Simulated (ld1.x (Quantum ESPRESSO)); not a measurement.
## Transferability test, PAW potential for Pt (Z = 78)

```
Element                 : platinum (Pt)
Generator               : ld1.x (Quantum ESPRESSO) 7.5
Type                    : PAW
Functional              : LDA (PZ)
Relativity              : scalar-relativistic
Frozen core             : [Kr] 4d10
Valence charge          : 32
Reference configuration : 4f14 5s2 5p6 5d10 6s0 6p0
Partial waves           : 5s (bound): rcut 1.25, rcutus 1.30 bohr; 6s (bound, empty): rcut 1.25, rcutus 1.30 bohr; 5p (bound): rcut 1.50, rcutus 2.26 bohr; 6p (bound, empty): rcut 1.50, rcutus 2.26 bohr; 5d (bound): rcut 2.45, rcutus 2.60 bohr; 5d channel at 3.65 Ry: rcut 2.45, rcutus 2.60 bohr; 4f (bound): rcut 0.75, rcutus 0.80 bohr; 4f channel at -1.25 Ry: rcut 0.75, rcutus 0.80 bohr
Local potential         : all-electron potential smoothed inside 1.50 bohr (lloc = -2)
Core correction         : Bessel-smoothed model core inside 0.65 bohr
Augmentation charge     : BESSEL, radius 0.65 bohr
```

Energies are relative to the spin-unpolarised reference configuration 4f14 5s2 5p6 5d10 6s0 6p0; without spin polarisation the order of configurations can differ from experiment. Spin-polarised rows fill each open shell by Hund’s rule, majority spin first.

| valence configuration | charge | ΔE all-electron (eV) | error AE − PS (meV) |
| --- | --- | --- | --- |
| 4f14 5s2 5p6 5d9 6s1 6p0 | 0 | -0.054 | +31 |
| 4f14 5s2 5p6 5d9 6s0 6p0 | +1 | 9.491 | +2.9 |
| 4f14 5s2 5p6 5d8 6s0 6p0 | +2 | 29.750 | +11 |
| 4f14 5s2 5p6 5d8 6s1 6p0 | +1 | 11.363 | +69 |
| 4f14 5s2 5p6 5d9 6s0 6p1 | 0 | 5.131 | +6.7 |
| 4f14 5s2 5p6 5d7 6s0 6p0 | +3 | 62.262 | +45 |
| 4f14 5s2 5p6 5d8 6s2 6p0 | 0 | 0.876 | +164 |
| 4f14 5s2 5p6 5d9 6s1 6p0 (spin-polarised) | 0 | -0.433 | +33 |
| 4f14 5s2 5p6 5d9 6s0 6p0 (spin-polarised) | +1 | 9.362 | +3.1 |

The run behind this needed 4.8 s (wall time) on one thread (processor not recorded).
